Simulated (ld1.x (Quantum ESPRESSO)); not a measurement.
# Lu (Z = 71): PAW pseudisation with LDA (PZ), scalar-relativistic reference atom.

```
Element                 : Lu
Generator               : ld1.x (Quantum ESPRESSO) 7.5
Type                    : PAW
Functional              : LDA (PZ)
Relativity              : scalar-relativistic
Frozen core             : [Kr] 4d10
Valence charge          : 25
Reference configuration : 4f14 5s2 5p6 5d1 6s2 6p0
Partial waves           : 5s (bound): rcut 1.50, rcutus 1.90 bohr; 6s (bound): rcut 1.50, rcutus 1.90 bohr; 5p (bound): rcut 2.20, rcutus 2.66 bohr; 6p (bound, empty): rcut 2.20, rcutus 2.66 bohr; 5d (bound): rcut 2.65, rcutus 2.85 bohr; 5d channel at 0.35 Ry: rcut 2.65, rcutus 2.85 bohr; 4f (bound): rcut 0.65, rcutus 0.70 bohr; 4f channel at -0.2 Ry: rcut 0.65, rcutus 0.70 bohr
Local potential         : all-electron potential smoothed inside 0.70 bohr (lloc = -2)
Core correction         : Bessel-smoothed model core inside 0.35 bohr
Augmentation charge     : PSQ, inside the norm-conserving radii
```

All-electron outer shells of the reference configuration (LDA (PZ), scalar-relativistic, ld1.x):

```json
{"shell": "4p", "level (eV)": "-357.47", "outermost node (bohr)": "0.25", "outermost maximum (bohr)": "0.47"}
{"shell": "4d", "level (eV)": "-191.71", "outermost node (bohr)": "0.23", "outermost maximum (bohr)": "0.48"}
{"shell": "5s", "level (eV)": "-61.19", "outermost node (bohr)": "0.57", "outermost maximum (bohr)": "1.04"}
{"shell": "5p", "level (eV)": "-31.78", "outermost node (bohr)": "0.61", "outermost maximum (bohr)": "1.19"}
{"shell": "4f", "level (eV)": "-9.81", "outermost node (bohr)": "–", "outermost maximum (bohr)": "0.47"}
{"shell": "6s", "level (eV)": "-4.81", "outermost node (bohr)": "1.41", "outermost maximum (bohr)": "3.00"}
{"shell": "5d", "level (eV)": "-1.92", "outermost node (bohr)": "0.68", "outermost maximum (bohr)": "1.84"}
{"shell": "6p", "level (eV)": "-1.40", "outermost node (bohr)": "1.73", "outermost maximum (bohr)": "4.32"}
```

Results:

* Ghost test: ghost state, extra bound levels that the all-electron valence spectrum of the same l lacks: d at -65.1 eV (s, p not tested); a true bound ghost makes a file unfit for plane-wave use (spherical-Bessel basis up to 400 Ry, 20 bohr box)
* Configuration tests: test run stopped at test 5 of 9 (negative rho), 1 before it not solved; not counted: 4f14 5s2 5p6 5d1 6s0 6p2 (solver errors, printed error -21.4 eV)
* Lowest eigenvalue of the overlap operator: -1.45 (p channel); it is negative, so in a basis up to 400 Ry S is not positive definite and the file is unfit for use
* Density cutoff estimated by the generator: 1386 Ry

Note: ghost state, extra bound levels that the all-electron valence spectrum of the same l lacks: d at -65.1 eV (s, p not tested). A true bound ghost makes a file unfit for plane-wave use. Its overlap operator is not positive definite in a basis up to 400 Ry (lowest eigenvalue s -0.02, p -1.45), so the file is unfit for use: the generalised eigenproblem breaks down once the basis is large enough, and its test numbers describe a broken file.

Generation and tests took about 3.4 s on one core of a shared server CPU.
